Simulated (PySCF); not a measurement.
The PySCF input:
```python
from pyscf import gto, scf, dft
from pyscf.hessian import thermo

mol = gto.Mole()
mol.atom = '''
    C    -0.02524987   -0.69264746   -0.01423743
    C     0.01107196    0.79374726    0.01642434
    H     0.98753439   -1.13207285   -0.02953558
    H    -0.52907332   -1.10639955    0.86716032
    H    -0.53987154   -1.06956130   -0.90586032
    H     0.08889136    1.33143424    0.95565501
    H     0.07758659    1.37000063   -0.90054089
'''
mol.basis = '6-31g'
mol.spin = 1
mol.verbose = 3
mol.nucprop = {3: {'mass': 2.0141018}}
mol.build()

mf = dft.UKS(mol)
mf.xc = 'pbe0'
mf.kernel()
hess = mf.Hessian().kernel()
freq = thermo.harmonic_analysis(mf.mol, hess)
print('frequencies / cm-1', freq['freq_wavenumber'].round(1))
th = thermo.thermo(mf, freq['freq_au'], 298.15, 101325)
print('ZPE / Eh', th['ZPE'][0])
```

**Question.** Predict the Mulliken (on the basis functions themselves) charges in atom order from PySCF with PBE0/6-31G, frequencies.

**Answer.** C1 -0.54, C2 -0.30, H3 0.18, H4 0.18, H5 0.18, H6 0.15, H7 0.15

**Question.** What is the computed HOMO energy (PBE0/6-31G, frequencies)?

**Answer.** -5.67 eV

**Question.** Give the total energy at the level PBE0/6-31G, frequencies.

**Answer.** -79.034279 Ha

**Question.** What is the computed number of basis functions (PBE0/6-31G, frequencies)?

**Answer.** 28

**Question.** Give the dipole moment at the level PBE0/6-31G, frequencies.

**Answer.** 0.26 D

These values belong to the state on which the SCF converged, which isn't shown to be the lowest.

**Question.** Roughly what does it cost on one core?

**Answer.** about 22 core-seconds (a rough figure).
